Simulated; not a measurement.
The numbers below are computed, except where a source is named.
Rn, 86 electrons, occupied as [Rn] (the NIST ground configuration).

Level of theory: Dirac Kohn-Sham, LDA (Slater exchange, Perdew-Wang correlation), spin-unpolarised, spherical densities, finite nucleus; Fermi nuclear charge, rms radius 5.6915 fm (a radial shooting solver on a logarithmic mesh with Libxc functionals).

Energy parts (eV):
part                       energy
total                  -642180.63
kinetic                 760470.70
electron-nucleus      -1636188.97
Hartree                 244745.30
exchange-correlation    -11207.66

Orbitals (lengths in bohr, moments of r in powers of bohr; r(max) is where P^2 peaks; r(90%) holds 90 % of the orbital's charge):
orbital  occ.  eigenvalue (eV)      <r>  r(90%)    r(max)
1s1/2       2        -98280.36  0.01506  0.0277  0.009134
2s1/2       2        -17882.28  0.06257  0.0985   0.05370
2p1/2       2        -17220.27  0.05104  0.0858   0.03890
2p3/2       4        -14472.71  0.06046  0.0982   0.04709
3s1/2       2        -4384.508   0.1627   0.240    0.1512
3p1/2       2        -4081.026   0.1533   0.231    0.1404
3p3/2       4        -3459.741   0.1704   0.255    0.1569
3d3/2       4        -2961.305   0.1475   0.229    0.1212
3d5/2       6        -2831.105   0.1527   0.236    0.1257
4s1/2       2        -1044.043   0.3568   0.512    0.3382
4p1/2       2        -909.8656   0.3564   0.517    0.3348
4p3/2       4        -753.4402   0.3919   0.567    0.3676
4d3/2       4        -534.8099   0.3926   0.584    0.3570
4d5/2       6        -505.6566   0.4036   0.599    0.3668
4f5/2       6        -219.9363   0.4044   0.635    0.3182
4f7/2       8        -212.8904   0.4102   0.644    0.3226
5s1/2       2        -200.6963   0.7693    1.09    0.7204
5p1/2       2        -151.8441   0.8107    1.16    0.7481
5p3/2       4        -118.8904   0.8957    1.28    0.8226
5d3/2       4         -48.7353    1.058    1.57    0.9210
5d5/2       6         -44.2918    1.094    1.62    0.9484
6s1/2       2         -21.9667    1.864    2.70     1.646
6p1/2       2         -10.5762    2.228    3.31     1.876
6p3/2       4          -6.9559    2.594    3.89     2.141
7s1/2       0          -0.7718    6.331    9.69     5.037

The highest occupied level is 6p3/2 at -6.956 eV. The density falls to 0.001 e/bohr^3 at r = 4.59 bohr. For comparison, the ionisation energy in NIST's Atomic Spectra Database is 10.749 eV (measured). In exact Kohn-Sham theory the highest level is minus the ionisation energy, but local and semilocal functionals leave it too shallow, through self-interaction and a potential that decays too fast; potentials with the right tail come closer.

Timing: the run behind this took 0.22 s of wall time on one thread (processor not recorded).
